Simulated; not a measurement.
Pt3+, configuration [Kr] 4d10 4f14 5s2 5p5 5d7 5f1 (not the ground configuration).

Calculated with a radial shooting solver on a logarithmic mesh with Libxc functionals: Dirac Kohn-Sham, PBE, spin-unpolarised, spherical densities, finite nucleus; open shells fill j = l - 1/2 first; Fermi nuclear charge, rms radius 5.427 fm.

Energy parts (eV):
| part | energy |
|---|---|
| total | -501717.51 |
| kinetic | 573686.88 |
| electron-nucleus | -1257919.92 |
| Hartree | 192188.71 |
| exchange-correlation | -9673.19 |

Orbitals (lengths in bohr, moments of r in powers of bohr; r(max) is where P^2 peaks; r(90%) holds 90 % of the orbital's charge):
orbital  occ.  eigenvalue (eV)  r(90%)      <r>   r(max)  small-component weight
1s1/2       2        -78318.85  0.0313  0.01715  0.01062                8.74e-02
2s1/2       2        -13786.60   0.112  0.07170  0.06144                2.00e-02
2p1/2       2        -13219.41  0.0984  0.05906  0.04532                2.01e-02
2p3/2       4        -11490.49   0.110  0.06749  0.05259                1.79e-02
3s1/2       2        -3272.972   0.275   0.1866   0.1729                6.66e-03
3p1/2       2        -3017.471   0.266   0.1768   0.1614                6.61e-03
3p3/2       4        -2637.409   0.288   0.1923   0.1762                5.98e-03
3d3/2       4        -2210.565   0.261   0.1676   0.1374                5.86e-03
3d5/2       6        -2128.637   0.267   0.1723   0.1415                5.69e-03
4s1/2       2        -738.9923   0.596   0.4150   0.3904                2.24e-03
4p1/2       2        -630.4128   0.607   0.4179   0.3888                2.15e-03
4p3/2       4        -539.8959   0.656   0.4517   0.4194                1.91e-03
4d3/2       4        -361.7168   0.690   0.4615   0.4130                1.71e-03
4d5/2       6        -344.8758   0.706   0.4727   0.4225                1.65e-03
4f5/2       6        -117.2103   0.823   0.5107   0.3826                1.27e-03
4f7/2       8        -113.7435   0.835   0.5178   0.3873                1.24e-03
5s1/2       2        -145.5669    1.35   0.9447   0.8675                5.62e-04
5p1/2       2        -110.4390    1.47    1.018   0.9171                4.84e-04
5p3/2       3         -94.8506    1.60    1.108   0.9946                4.15e-04
5d3/2       4         -46.5989    2.10    1.405    1.185                2.58e-04
5d5/2       3         -44.7882    2.16    1.444    1.216                2.45e-04
5f5/2       1         -12.3632    5.57    3.638    3.102                3.38e-05
5f7/2       0         -12.3282    5.60    3.659    3.124                3.34e-05

The highest occupied level is 5f5/2 at -12.363 eV. Summed over all electrons, <r^2> = 49.56 bohr^2, which gives a Langevin (diamagnetic) susceptibility term of -39.3 x 10^-6 cm^3/mol.

Run on one thread of a shared host, so times are rough (Arm Neoverse N1): 0.24 s of CPU time, 0.24 s wall, 15 iterations on 2213 mesh points.
